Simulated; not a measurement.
Ge2+, 30 electrons, occupied as [Ar] 3d10 4s2 (the NIST ground configuration). All-electron calculation, scalar-relativistic Kohn-Sham, PBE, spin-unpolarised, spherical densities, finite nucleus; Fermi nuclear charge, rms radius 4.0742 fm. Program: a radial shooting solver on a logarithmic mesh with Libxc functionals.

Local quantities along the radius. ELF = 1/(1 + alpha^2) is the electron localisation function; alpha = (tau - tau_W)/tau_unif compares the Pauli kinetic energy density with that of the uniform gas. tau is taken from the large components.

r (bohr)    ELF    alpha
0.002313  1.000  0.01844
0.00265   1.000  0.01872
0.003012  1.000  0.01909
0.003451  1.000  0.01963
0.003923  1.000  0.02028
0.004494  1.000  0.02116
0.005108  1.000  0.02221
0.005852  0.999  0.02360
0.006651  0.999  0.02523
0.00762   0.999  0.02741
0.00866   0.999  0.03000
0.009922  0.999  0.03351
0.01128   0.999  0.03777
0.01292   0.998  0.04371
0.01468   0.997  0.05115
0.01682   0.996  0.06189
0.01912   0.994  0.07591
0.02191   0.991  0.09711
0.0249    0.984   0.1262
0.02852   0.971   0.1723
0.03242   0.946   0.2386
0.03714   0.892   0.3476
0.04221   0.797   0.5051
0.04836   0.639   0.7516
0.05497   0.473    1.056
0.06298   0.342    1.387
0.07157   0.291    1.561
0.082     0.313    1.481
0.0932    0.403    1.216
0.1068    0.549   0.9073
0.1214    0.678   0.6893
0.139     0.766   0.5526
0.158     0.799   0.5021
0.181     0.780   0.5314
0.2058    0.692   0.6668
0.2357    0.503   0.9945
0.2679    0.313    1.483
0.307     0.228    1.841
0.3489    0.276    1.621
0.3997    0.447    1.113
0.4543    0.625   0.7747
0.5205    0.736   0.5994
0.5915    0.772   0.5433
0.6777    0.761   0.5607
0.7703    0.706   0.6447
0.8825    0.595   0.8253
1.003     0.448    1.110
1.149     0.300    1.529
1.306     0.219    1.888
1.496     0.209    1.944
1.701     0.272    1.636
1.948     0.415    1.186
2.214     0.584   0.8448
2.537     0.729   0.6097
2.883     0.813   0.4799
3.304     0.858   0.4069
3.755     0.872   0.3837
4.302     0.859   0.4059
4.889     0.810   0.4844
5.601     0.688   0.6738
6.366     0.471    1.059

On this mesh the ELF has minima near r = 0.072, 0.31, 1.5 bohr, which separate the shells, and maxima near 0.16 (0.80), 0.59 (0.77), 3.8 (0.87).

Self-consistent cycle (total energy in hartree, residual of the potential): 1: -2091.701812, 8e+00; 2: -2096.440995, 4e+00; 3: -2097.899994, 6e-01; 4: -2097.880962, 8e-01; 5: -2097.968208, 2e-01; 6: -2097.979052, 4e-02; 7: -2097.979433, 4e-03; 8: -2097.979434, 2e-03; 9: -2097.979434, 4e-04; 10: -2097.979434, 1e-04; 11: -2097.979434, 1e-04; 12: -2097.979434, 7e-06; 13: -2097.979434, 8e-08; 14: -2097.979434, 6e-08; 15: -2097.979434, 7e-09; 16: -2097.979434, 2e-09.

The run behind this took 0.12 s of wall time on one thread of Arm Neoverse N1. The host was shared, so the time is rough.
